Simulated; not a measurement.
Reactions of CH5ClFNSi, SMILES `C[Si](N)(F)Cl`.

Calculated with an electronic-structure code (gas phase, PBE0-D4/def2-TZVP geometries, no zero-point term in ΔE). CCSD(T)/CBS adds triple-zeta CCSD(T) − MP2 to the extrapolated MP2 energy (def2 sets, frozen cores). This one scheme is used for every species. DFT in def2-TZVPP. For Br, Ga, Ge, Mg outer-core shells are correlated without core-valence functions, which leaves a few kJ/mol of doubt a bond. Scalar relativity is left out up to krypton. One conformer a species, not always the lowest.

| reaction | ωB97M-V (eV) |
| --- | --- |
| `C[Si](N)(F)Cl` + H–F → `C[Si](F)(F)Cl` + NH₃ | -0.87 |
| `C[Si](N)(F)Cl` + `C[NH][AlH][SH]` → `C[N](C)[AlH][SH]` + `N[SiH](F)Cl` | 0.89 |
| `C[Si](N)(F)Cl` + `O[BH][GeH3]` → `C[Si](N)(F)BO` + `[Cl][GeH3]` | 0.66 |
| `C[Si](N)(F)Cl` + `Cl[SiH2]BBr` → `C[Si](F)(Cl)Br` + `NB[SiH2]Cl` | -0.92 |
| `C[Si](N)(F)Cl` + `O=C=[N][GeH3]` → `C[Si](F)(Cl)N=C=O` + `[NH2][GeH3]` | 0.13 |
| `C[Si](N)(F)Cl` + `O[SiH2]N[SiH3]` → `C[Si](N)(O)F` + `[SiH3]N[SiH2]Cl` | -0.09 |
| `C[Si](N)(F)Cl` + `PB1C[SiH2]1` → `C[Si](N)(F)P` + `ClB1C[SiH2]1` | 0.37 |
| `C[Si](N)(F)Cl` + `[OH][Mg][O][SiH3]` → `N[Si](F)([SiH3])Cl` + `C[O][Mg][OH]` | 2.56 |
| `C[Si](N)(F)Cl` + `C[O][Ga]([F])[F]` → `CO[Si](C)(N)F` + `[F][Ga]([F])[Cl]` | -0.70 |
| `C[Si](N)(F)Cl` + `CC(N)CN` → `N[Si](N)(F)Cl` + `CCC(C)N` | -0.93 |

(1) Give the CCSD(T)/CBS values in the same order. (Estimate.)

Largest T1 diagnostic: 0.017, for `PB1C[SiH2]1`.

Answers

(1) The program gave: -0.85, 0.87, 0.67, -0.85, 0.12, -0.10, 0.39, 2.57, -0.66, -0.98 eV.

Wall times of runs on species here (2 to 16 atoms): PBE0-D4/def2-TZVPP single point (31 runs), 0.15 to 16 s each on 2 to 4 threads, plus one NVIDIA H100 GPU for 4 of the runs; PBE0-D4/def2-TZVP vibrational analysis (26 runs), 1.2 s to 5.3 min each on 2 to 4 threads, plus one NVIDIA H100 GPU for one of the runs. They ran on various AMD EPYC, Arm Neoverse and Intel Xeon processors (where recorded). Some hosts and some GPUs were shared, so the times are rough. The program was a development build.
